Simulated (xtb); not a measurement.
xtb input (GFN2-xTB):

```bash
xtb mol.xyz --gfn 2 --ohess tight --chrg -1 --uhf 0
```
mol.xyz:
```
7

B     -1.02807329     0.00163058    -0.15991942
N      0.63154300    -0.21619578    -0.13660288
H     -1.18885141     1.17339862    -0.40448613
H     -1.41863488    -0.25497558     0.98341920
H      0.85546733    -1.15210917     0.17350044
H      1.00543133     0.44011026     0.59332191
H      1.02165094    -0.04961276    -1.03278157
```

Output:

```
-----------------------------------------------------------
     |                   =====================                   |
     |                           x T B                           |
     |                   =====================                   |
     |                         S. Grimme                         |
     |          Mulliken Center for Theoretical Chemistry        |
     |                    University of Bonn                     |
      -----------------------------------------------------------

   xtb is free software: you can redistribute it and/or modify it under
   the terms of the GNU Lesser General Public License as published by
   the Free Software Foundation, either version 3 of the License, or
   (at your option) any later version.

   xtb is distributed in the hope that it will be useful,
   but WITHOUT ANY WARRANTY; without even the implied warranty of
   MERCHANTABILITY or FITNESS FOR A PARTICULAR PURPOSE.  See the
   GNU Lesser General Public License for more details.

   Cite this work as:
   * C. Bannwarth, E. Caldeweyher, S. Ehlert, A. Hansen, P. Pracht,
     J. Seibert, S. Spicher, S. Grimme, WIREs Comput. Mol. Sci., 2020, 11,
     e01493. DOI: 10.1002/wcms.1493

   for GFN2-xTB:
   * C. Bannwarth, S. Ehlert and S. Grimme., J. Chem. Theory Comput., 2019,
     15, 1652-1671. DOI: 10.1021/acs.jctc.8b01176
   for GFN1-xTB:
   * S. Grimme, C. Bannwarth, P. Shushkov, J. Chem. Theory Comput., 2017,
     13, 1989-2009. DOI: 10.1021/acs.jctc.7b00118
   for GFN0-xTB:
   * P. Pracht, E. Caldeweyher, S. Ehlert, S. Grimme, ChemRxiv, 2019, preprint.
     DOI: 10.26434/chemrxiv.8326202.v1
   for GFN-FF:
   * S. Spicher and S. Grimme, Angew. Chem. Int. Ed., 2020, 59, 15665-15673.
     DOI: 10.1002/anie.202004239

   for ALPB and GBSA implicit solvation:
   * S. Ehlert, M. Stahn, S. Spicher, S. Grimme, J. Chem. Theory Comput.,
     2021, 17, 4250-4261. DOI: 10.1021/acs.jctc.1c00471

   for ddCOSMO and CPCM-X implicit solvation:
   * M. Stahn, S. Ehlert, S. Grimme, J. Phys. Chem. A,
     2023, XX, XXXX-XXXX. DOI: 10.1021/acs.jpca.3c04382

   for DFT-D4:
   * E. Caldeweyher, C. Bannwarth and S. Grimme, J. Chem. Phys., 2017,
     147, 034112. DOI: 10.1063/1.4993215
   * E. Caldeweyher, S. Ehlert, A. Hansen, H. Neugebauer, S. Spicher,
     C. Bannwarth and S. Grimme, J. Chem. Phys., 2019, 150, 154122.
     DOI: 10.1063/1.5090222
   * E. Caldeweyher, J.-M. Mewes, S. Ehlert and S. Grimme, Phys. Chem. Chem. Phys.
     2020, 22, 8499-8512. DOI: 10.1039/D0CP00502A

   for sTDA-xTB:
   * S. Grimme and C. Bannwarth, J. Chem. Phys., 2016, 145, 054103.
     DOI: 10.1063/1.4959605

   in the mass-spec context:
   * V. Asgeirsson, C. Bauer and S. Grimme, Chem. Sci., 2017, 8, 4879.
[...]
   full:       -2.131       0.158       1.038       0.361       3.408       1.094

           -------------------------------------------------
          |                Geometry Summary                 |
           -------------------------------------------------

      molecular mass/u    :       29.8574350
   center of mass at/Å    :       -0.0966671      -0.1933541      -0.1957518
  moments of inertia/u·Å² :        0.8482338E+01   0.2414642E+02   0.2582389E+02
rotational constants/cm⁻¹ :        0.1987380E+01   0.6981420E+00   0.6527923E+00

 * 3 selected distances

     #   Z          #   Z                                           value/Å
     2   7 N        5   1 H                                       1.0108247 (max)
     2   7 N        6   1 H                                       1.0076971 (min)
     2   7 N        7   1 H                                       1.0108104

 * 1 distinct bonds (by element types)

   Z      Z             #   av. dist./Å        max./Å        min./Å
   1 H    7 N           3     1.0097774     1.0108247     1.0076971

           -------------------------------------------------
          |               Frequency Printout                |
           -------------------------------------------------
 projected vibrational frequencies (cm⁻¹)
eigval :       -0.00    -0.00    -0.00    -0.00     0.00     0.00
eigval :      165.93   386.63   474.99   521.18   676.38   746.23
eigval :      923.64   923.97  1025.35  1131.85  1441.00  1499.46
eigval :     3421.05  3478.48  3520.11
 reduced masses (amu)
   1:  7.11   2:  9.03   3:  7.97   4:  8.21   5:  9.79   6:  7.63   7:  1.07   8:  1.80
   9:  4.08  10:  6.00  11:  3.14  12:  2.97  13:  4.10  14:  2.18  15:  3.56  16:  1.81
  17:  1.93  18:  1.85  19:  1.25  20:  2.13  21:  1.97
 IR intensities (km·mol⁻¹)
   1: 61.86   2:167.48   3: 88.24   4:193.92   5:  2.24   6: 48.25   7:  1.76   8:865.80
   9: 51.37  10:175.24  11:962.88  12:661.95  13:569.88  14:633.19  15:330.32  16:986.12
  17: 14.16  18:103.96  19:  3.54  20:  1.25  21: 32.30
 Raman intensities (Ä⁴*amu⁻¹)
   1:  0.00   2:  0.00   3:  0.00   4:  0.00   5:  0.00   6:  0.00   7:  0.00   8:  0.00
   9:  0.00  10:  0.00  11:  0.00  12:  0.00  13:  0.00  14:  0.00  15:  0.00  16:  0.00
  17:  0.00  18:  0.00  19:  0.00  20:  0.00  21:  0.00
 output can be read by thermo (or use thermo option).
 writing <g98.out> molden fake output.
 recommended (thermochemical) frequency scaling factor: 1.0
           -------------------------------------------------
          |             Thermodynamic Functions             |
           -------------------------------------------------

cs  symmetry found (for desy threshold:  0.10E+00) used in thermo

          ...................................................
          :                      SETUP                      :
          :.................................................:
Note: The following floating-point exceptions are signalling: IEEE_DENORMAL
normal termination of xtb
          :  # frequencies                          15      :
          :  # imaginary freq.                       0      :
          :  linear?                             false      :
          :  only rotor calc.                    false      :
          :  symmetry                               cs      :
          :  rotational number                       1      :
          :  scaling factor                  1.0000000      :
          :  rotor cutoff                   50.0000000 cm⁻¹ :
          :  imag. cutoff                  -20.0000000 cm⁻¹ :
          :.................................................:

    mode    ω/cm⁻¹     T·S(HO)/kcal·mol⁻¹    T·S(FR)/kcal·mol⁻¹   T·S(vib)
   ------------------------------------------------------------------------
       1    165.93    -0.73975 ( 99.18%)    -0.69966 (  0.82%)    -0.73942
   ------------------------------------------------------------------------

   temp. (K)  partition function   enthalpy   heat capacity  entropy
                                   cal/mol     cal/K/mol   cal/K/mol   J/K/mol
 298.15  VIB   2.88                 1113.265      9.211      5.836
         ROT  0.556E+04              888.752      2.981     20.116
         INT  0.160E+05             2002.017     12.192     25.952
         TR   0.158E+27             1481.254      4.968     36.099
         TOT                        3483.2709    17.1599    62.0506   259.6196

       T/K    H(0)-H(T)+PV         H(T)/Eh          T*S/Eh         G(T)/Eh
   ------------------------------------------------------------------------
    298.15    0.555095E-02    0.518803E-01    0.294822E-01    0.223981E-01
   ------------------------------------------------------------------------

         :::::::::::::::::::::::::::::::::::::::::::::::::::::
         ::                  THERMODYNAMIC                  ::
         :::::::::::::::::::::::::::::::::::::::::::::::::::::
         :: total free energy          -6.642710238862 Eh   ::
         ::.................................................::
         :: total energy               -6.665108319563 Eh   ::
         :: zero point energy           0.046329368592 Eh   ::
         :: G(RRHO) w/o ZPVE           -0.023931287891 Eh   ::
         :: G(RRHO) contrib.            0.022398080701 Eh   ::
         :::::::::::::::::::::::::::::::::::::::::::::::::::::

optimized geometry written to: xtbopt.xyz

           -------------------------------------------------
          | TOTAL ENERGY               -6.665108319563 Eh   |
          | TOTAL ENTHALPY             -6.613228005464 Eh   |
          | TOTAL FREE ENERGY          -6.642710238862 Eh   |
          | GRADIENT NORM               0.000113067350 Eh/α |
          | HOMO-LUMO GAP               4.278524743885 eV   |
           -------------------------------------------------

------------------------------------------------------------------------
------------------------------------------------------------------------
 total:
 SCF:
 ANC optimizer:
 analytical hessian:
```

The optimisation did not keep the bonding of the starting BH₂NH₃⁻ structure. With GFN2-xTB both B–H bonds stretch far beyond a normal bond length, and these two hydrogens end up hydride-like (charge −0.76 e each). The energies, gap and frequencies above belong to this rearranged structure.
